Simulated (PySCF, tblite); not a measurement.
Isomers of [C9H14P]+ (charge +1). Method: GFN2-xTB as coded in tblite; computed harmonic values from a numerical Hessian at the method's own geometry, unscaled. This tight-binding method is rough: wavenumbers can miss measured ones by several per cent, in bad cases by 10 to 20. Modes of hydrogen on phosphorus can be 10 to 20 % off. One conformer each.

Electronic energies: PBE0/pcSseg-1 single points on the GFN2-xTB geometries (PySCF, gas phase).

| SMILES | electronic energy, lowest = 0 (kJ/mol) |
| --- | --- |
| C[PH+](C)Cc1ccccc1 | 0.0 |
| C#C[P@@+](C=C)(CC)C1CC1 | 351.0 |
| C=C[C@@H]1C[P@@H+](C=C)[C@@H]1C=C | 333.0 |
| C=C(C)[P@H+]1C=C[C@@H](C)C=C1 | 182.3 |

Question: How do GFN2-xTB zero-point energies change the relative energies?

Answer: 
```json
{"SMILES": "C[PH+](C)Cc1ccccc1", "ZPE (kJ/mol)": "518.7", "of it from modes above 1550 cm⁻¹": "268.7", "electronic (kJ/mol)": "0.0", "with ZPE, lowest = 0 (kJ/mol)": "0.0", "lowest mode (cm⁻¹)": "34", "rings": "1"}
{"SMILES": "C=C(C)[P@H+]1C=C[C@@H](C)C=C1", "ZPE (kJ/mol)": "520.2", "of it from modes above 1550 cm⁻¹": "280.0", "electronic (kJ/mol)": "182.3", "with ZPE, lowest = 0 (kJ/mol)": "183.8", "lowest mode (cm⁻¹)": "26", "rings": "1"}
{"SMILES": "C=C[C@@H]1C[P@@H+](C=C)[C@@H]1C=C", "ZPE (kJ/mol)": "513.4", "of it from modes above 1550 cm⁻¹": "281.4", "electronic (kJ/mol)": "333.0", "with ZPE, lowest = 0 (kJ/mol)": "327.7", "lowest mode (cm⁻¹)": "54", "rings": "1"}
{"SMILES": "C#C[P@@+](C=C)(CC)C1CC1", "ZPE (kJ/mol)": "516.8", "of it from modes above 1550 cm⁻¹": "280.3", "electronic (kJ/mol)": "351.0", "with ZPE, lowest = 0 (kJ/mol)": "349.1", "lowest mode (cm⁻¹)": "19", "rings": "1"}
```

The zero-point energies span 6.8 kJ/mol, from `C=C[C@@H]1C[P@@H+](C=C)[C@@H]1C=C` to `C=C(C)[P@H+]1C=C[C@@H](C)C=C1`. The order is unchanged.

Question: And how do the electronic energies of GFN2-xTB itself compare?

Answer: `C[PH+](C)Cc1ccccc1` 0.0; `C=C(C)[P@H+]1C=C[C@@H](C)C=C1` 163.7; `C=C[C@@H]1C[P@@H+](C=C)[C@@H]1C=C` 300.0; `C#C[P@@+](C=C)(CC)C1CC1` 318.1 kJ/mol, lowest = 0. Against the energies above, taken from the same isomer `C[PH+](C)Cc1ccccc1`, the largest difference is 33.0 kJ/mol.

Question: What do entropy and thermal enthalpy add at 298.15 K and 1 bar (rigid rotor, harmonic oscillator, one conformer each)?

Answer: 
```json
{"SMILES": "C[PH+](C)Cc1ccccc1", "point group": "C1", "symmetry number": "1", "S (J/(mol K))": "448.3", "H − H(0) (kJ/mol)": "33.03", "ZPE + H − H(0) − TS (kJ/mol)": "418.1"}
{"SMILES": "C=C(C)[P@H+]1C=C[C@@H](C)C=C1", "point group": "C1", "symmetry number": "1", "S (J/(mol K))": "454.0", "H − H(0) (kJ/mol)": "33.75", "ZPE + H − H(0) − TS (kJ/mol)": "418.6"}
{"SMILES": "C=C[C@@H]1C[P@@H+](C=C)[C@@H]1C=C", "point group": "C1", "symmetry number": "1", "S (J/(mol K))": "456.5", "H − H(0) (kJ/mol)": "34.41", "ZPE + H − H(0) − TS (kJ/mol)": "411.7"}
```

Not tabulated: `C#C[P@@+](C=C)(CC)C1CC1` (lowest mode only 19 cm⁻¹).

Wall time of the runs with 24 atoms in the input, where recorded: PBE0/pcSseg-1 NMR shielding in PySCF (4 runs), 50 s to 2.5 min each. They ran on one thread of Arm Neoverse V2 (where recorded). Some hosts were shared, so the times are rough.
